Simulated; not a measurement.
`S[CH2][ZnH]` + silanol → `[SiH3][O][ZnH]` + CH₃SH at 400 K and 1 bar (ligand exchange at a Zn–C bond).

Program: an electronic-structure code. Geometries: PBE0-D4/def2-TZVP. ΔE: electronic, gas phase. CBS: MP2 limit from def2 TZ/QZ plus the TZ coupled-cluster correction, frozen cores. This one scheme is used for every species. Scalar relativity is left out up to krypton. One conformer a species, not always the lowest.

```json
{"species": "`S[CH2][ZnH]`", "CCSD(T)/CBS energy (Eh)": "-2216.58625", "H − E (kJ/mol)": "135.1", "S (J/(mol·K))": "335.7"}
{"species": "`O[SiH3]`", "CCSD(T)/CBS energy (Eh)": "-366.69042", "H − E (kJ/mol)": "120.0", "S (J/(mol·K))": "276.4"}
{"species": "`[SiH3][O][ZnH]`", "CCSD(T)/CBS energy (Eh)": "-2145.08513", "H − E (kJ/mol)": "119.0", "S (J/(mol·K))": "357.0"}
{"species": "CH₃SH", "CCSD(T)/CBS energy (Eh)": "-438.22835", "H − E (kJ/mol)": "138.7", "S (J/(mol·K))": "269.4"}
```

H − E and S are ideal-gas, rigid-rotor, harmonic terms from PBE0-D4/def2-TZVP, for one conformer and one mirror image of each species. 1 Eh = 2625.50 kJ/mol, R = 8.31446 J/(mol·K).

Problem. By hand: ΔE, ΔH, ΔS and ΔG.

Solution. ΔE = (-2145.08513) + (-438.22835) − (-2216.58625) − (-366.69042) = -0.03681 Eh = -96.6 kJ/mol. Δ(H − E) = 119.0 + 138.7 − 135.1 − 120.0 = 2.6, so ΔH = -94.0 kJ/mol. ΔS = 357.0 + 269.4 − 335.7 − 276.4 = 14.3 J/(mol·K). ΔG = -94.0 − 400 × (14.3)/1000 = -99.7 kJ/mol.

Problem. By hand: the equilibrium constant, and the temperature at which ΔG would vanish if ΔH and ΔS stayed fixed.

Solution. log₁₀ K = −ΔG/(RT ln 10) = 13.0. ΔH and −TΔS have one sign here, so there is no such temperature.

The number of gas molecules stays the same, so ΔS is small and ΔH decides. A doubt of 5 kJ/mol in ΔE shifts log₁₀ K by 0.7 here. Other conformers and mirror images would add mixing entropy, several J/(mol·K) or more a flexible species. Modes under 60 cm⁻¹, often nearly free rotors, make the harmonic entropy too high. These are equilibria of isolated gas molecules and say nothing of rates. Largest T1 diagnostic: 0.016 (customary marks: 0.02 for closed shells, 0.045 for open ones).

Wall-clock times of runs on species here (6 to 7 atoms): PBE0-D4/def2-TZVP relaxation (4 runs), 2.7 to 29 s each; PBE0-D4/def2-TZVP vibrational analysis (4 runs), 7.5 s to 1.9 min each. They ran on 2 to 4 threads of Arm Neoverse V1 or Intel Xeon 6975P-C (where recorded). Some hosts were shared, and the program was a development build.
